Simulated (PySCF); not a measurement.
CH7FOSi2, SMILES O[Si@@H](F)C[SiH3].

Coordinates come from a PBE-D3(BJ)/def2-SVP optimisation. The structure was generated by enumeration; whether it is a known compound was not checked. One conformer was computed; it need not be the lowest.

Two levels are set side by side: PBE/def2-TZVP (PySCF) and PBE0/def2-TZVP (PySCF). Same geometry, gas phase. Differences are taken from unrounded values.

| quantity | PBE |
|---|---|
| orbital gap (eV) | 6.98 |
| highest occupied level (eV) | -7.43 |
| lowest empty level (eV) | -0.45 |
| dipole moment (D) | 0.81 |
| mean polarisability (bohr³) | 69.0 |

### Question
These are the PBE values. What does PBE0 give? (An estimate is asked for; the answer gives what the named calculation found.)

### Answer

| quantity | PBE0 | PBE minus PBE0 |
|---|---|---|
| orbital gap (eV) | 9.23 | -2.26 |
| highest occupied level (eV) | -8.80 | 1.37 |
| lowest empty level (eV) | 0.43 | -0.89 |
| dipole moment (D) | 0.90 | -0.09 |
| mean polarisability (bohr³) | 66.1 | 2.8 |

Without exact exchange PBE keeps part of each electron's self-repulsion, which lifts occupied levels and narrows the gap. PBE's more diffuse valence density responds more strongly to a field. Differences between two approximate levels are no errors against the true value.

Rough cost on one machine, each run with all the roots and properties that it gave: PBE0 against PBE within a factor of 2.
